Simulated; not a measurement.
Consider the formal exchange of groups at a B–Al bond: `O[BH][AlH2]` + `FCCl` → `OBC(F)Cl` + `[AlH3]`.

Gas-phase electronic energies from the program, PBE0-D4/def2-TZVP geometries. CCSD(T)/CBS is the MP2 limit (def2-TZVPP, def2-QZVPP) plus CCSD(T) − MP2 in def2-TZVPP, frozen cores. This one scheme is used for every species. DFT in def2-TZVPP. HSE06 is defined as in plane-wave codes. One conformer a species, not always the lowest.

`O[BH][AlH2]`:

Cartesian coordinates in Å:
```
O 0.752 -0.277 -1.530
B 0.705 0.141 -0.239
Al -1.127 -0.064 0.861
H 1.609 -0.149 -1.948
H 1.718 0.614 0.229
H -2.219 1.099 0.893
H -1.438 -1.364 1.733
```

`FCCl`:

Cartesian coordinates in Å:
```
F -1.078 0.160 0.810
C -0.071 0.071 -0.091
Cl 1.284 -0.840 0.584
H 0.288 1.072 -0.330
H -0.423 -0.463 -0.973
```

`OBC(F)Cl`:

Z-matrix (Å, degrees):
```
C
B 1 1.589
Cl 1 1.786 2 105.0
F 1 1.375 2 111.4 3 -117.8
H 1 1.091 2 116.9 3 117.5
O 2 1.340 1 119.4 3 108.3
H 2 1.193 1 121.0 3 -70.8
H 6 0.965 2 112.7 1 1.7
```

`[AlH3]`:

Z-matrix (Å, degrees):
```
Al
H 1 1.586
H 1 1.586 2 120.0
H 1 1.586 2 120.0 3 -179.9
```

Problem. Is it downhill or uphill in electronic energy at CCSD(T)/CBS, and by how much? (An estimate is asked.)

Solution. The calculation gave: Downhill: ΔE = -47.9 kJ/mol.

Problem. What do these levels give: LDA (SPW92), PBE-D4, r2SCAN-D4, HSE06-D4, PBE-QIDH, PBE, CAM-B3LYP, SCS-MP2/def2-TZVPP, CCSD(T)/def2-TZVPP, HF/def2-QZVPP, MP2/def2-QZVPP, CCSD/CBS(def2)? (Best estimate.)

Solution. Computed: LDA (SPW92) -52.6, PBE-D4 -42.9, r2SCAN-D4 -51.4, HSE06-D4 -43.4, PBE-QIDH -46.9, PBE -39.9, CAM-B3LYP -50.0, SCS-MP2/def2-TZVPP -50.5, CCSD(T)/def2-TZVPP -48.1, HF/def2-QZVPP -45.8, MP2/def2-QZVPP -52.9, CCSD/CBS(def2) -46.6 kJ/mol.

Largest T1 diagnostic among the species: 0.014.

Leaving LDA and LC-ωPBE aside and taking each functional with its dispersion term where it has one, the values, not all of them listed here, spread over 19.0 kJ/mol, from B97M-V to PBE-D4. LDA lies −12.7 kJ/mol from PBE without D4. From BLYP to BHLYP (50 % exact exchange), in def2-TZVPP and without D4, ΔE moves by −5.1 kJ/mol.

Wall-clock times of runs on species here (4 to 8 atoms): HSE06-D4/def2-TZVPP single point, 0.4 s on 2 threads; PBE-D4/def2-TZVPP single point (4 runs), 0.4 to 3 s each on 2 to 4 threads; r2SCAN-D4/def2-TZVPP single point (4 runs), 0.85 to 6.5 s each on 2 to 4 threads; CCSD(T)/def2-TZVPP single point (4 runs), 0.85 s to 2.1 min each on 2 to 4 threads; CCSD(T)/def2-QZVPP single point (2 runs), 4.9 to 20 s each on 2 to 4 threads; PBE0-D4/def2-TZVP vibrational analysis (4 runs), 6 s to 2.3 min each on 2 to 4 threads. They ran on various AMD EPYC and Arm Neoverse processors (where recorded). Some hosts were shared with other jobs. The program was a development build.
